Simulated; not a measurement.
A nucleus of charge 104.6 with 103 electrons, configuration [Rn] 5f14 6d1 7s2.

Calculated with a radial shooting solver on a logarithmic mesh with Libxc functionals: scalar-relativistic Kohn-Sham, LDA (Slater exchange, Perdew-Wang correlation), spin-polarised, spherical densities, point nucleus; open shells are filled with parallel spins first (spin-orbit coupling, left out, can overturn this in heavy ions).

Energy parts (eV):
| part | energy |
|---|---|
| total | -1063966.06 |
| kinetic | 1347725.84 |
| electron-nucleus | -2781452.82 |
| Hartree | 385570.26 |
| exchange-correlation | -15809.35 |

Orbitals (lengths in bohr, moments of r in powers of bohr; r(max) is where P^2 peaks; r(90%) holds 90 % of the orbital's charge):
| orbital | occ. | eigenvalue (eV) | r(max) | <1/r> | r(90%) | <r^4> |
|---|---|---|---|---|---|---|
| 1s up | 1 | -160638.7 | 0.006229 | 160.3 | 0.0209 | 9.416e-08 |
| 1s down | 1 | -160638.7 | 0.006229 | 160.3 | 0.0209 | 9.416e-08 |
| 2s up | 1 | -31661.58 | 0.03894 | 37.77 | 0.0733 | 0.00001202 |
| 2s down | 1 | -31661.56 | 0.03894 | 37.77 | 0.0733 | 0.00001202 |
| 2p up | 3 | -24771.65 | 0.03495 | 28.57 | 0.0746 | 0.00001301 |
| 2p down | 3 | -24771.63 | 0.03495 | 28.57 | 0.0746 | 0.00001301 |
| 3s up | 1 | -8319.939 | 0.1116 | 13.64 | 0.178 | 0.0004250 |
| 3s down | 1 | -8319.933 | 0.1116 | 13.64 | 0.178 | 0.0004250 |
| 3p up | 3 | -6463.768 | 0.1182 | 11.13 | 0.193 | 0.0005778 |
| 3p down | 3 | -6463.761 | 0.1182 | 11.13 | 0.193 | 0.0005778 |
| 3d up | 5 | -5189.629 | 0.09735 | 10.14 | 0.182 | 0.0004567 |
| 3d down | 5 | -5189.617 | 0.09735 | 10.14 | 0.182 | 0.0004567 |
| 4s up | 1 | -2285.936 | 0.2474 | 5.974 | 0.369 | 0.008105 |
| 4s down | 1 | -2285.921 | 0.2474 | 5.974 | 0.369 | 0.008105 |
| 4p up | 3 | -1684.486 | 0.2719 | 5.005 | 0.411 | 0.01236 |
| 4p down | 3 | -1684.472 | 0.2719 | 5.005 | 0.411 | 0.01236 |
| 4d up | 5 | -1199.224 | 0.2743 | 4.503 | 0.434 | 0.01507 |
| 4d down | 5 | -1199.208 | 0.2743 | 4.503 | 0.434 | 0.01507 |
| 4f up | 7 | -722.9545 | 0.2328 | 4.160 | 0.431 | 0.01454 |
| 4f down | 7 | -722.9392 | 0.2328 | 4.160 | 0.431 | 0.01454 |
| 5s up | 1 | -557.6078 | 0.4983 | 2.797 | 0.729 | 0.1252 |
| 5s down | 1 | -557.5761 | 0.4983 | 2.797 | 0.729 | 0.1252 |
| 5p up | 3 | -361.5410 | 0.5639 | 2.332 | 0.842 | 0.2215 |
| 5p down | 3 | -361.5122 | 0.5639 | 2.332 | 0.842 | 0.2215 |
| 5d up | 5 | -191.2034 | 0.6253 | 1.968 | 0.985 | 0.4114 |
| 5d down | 5 | -191.1697 | 0.6253 | 1.968 | 0.985 | 0.4109 |
| 5f up | 7 | -36.0177 | 0.7302 | 1.443 | 1.43 | 1.940 |
| 5f down | 7 | -35.8991 | 0.7300 | 1.445 | 1.42 | 1.909 |
| 6s up | 1 | -96.9504 | 1.028 | 1.199 | 1.59 | 2.787 |
| 6s down | 1 | -96.7419 | 1.028 | 1.201 | 1.58 | 2.769 |
| 6p up | 3 | -50.5404 | 1.260 | 0.9124 | 2.05 | 7.699 |
| 6p down | 3 | -50.1432 | 1.258 | 0.9151 | 2.04 | 7.628 |
| 6d up | 1 | -15.9952 | 1.789 | 0.5719 | 3.36 | 54.30 |
| 6d down | 0 | -15.4476 | 1.785 | 0.5705 | 3.39 | 56.38 |
| 7s up | 1 | -18.3090 | 2.500 | 0.4489 | 4.00 | 111.0 |
| 7s down | 1 | -17.8222 | 2.510 | 0.4450 | 4.05 | 115.4 |

The highest occupied level is 6d up at -15.995 eV. The density falls to 0.001 e/bohr^3 at r = 4.33 bohr. Summed over all electrons, <r^2> = 65.21 bohr^2, which gives a Langevin (diamagnetic) susceptibility term of -51.6 x 10^-6 cm^3/mol.

Timing: the calculation behind this took 0.43 s on one thread (processor not recorded).
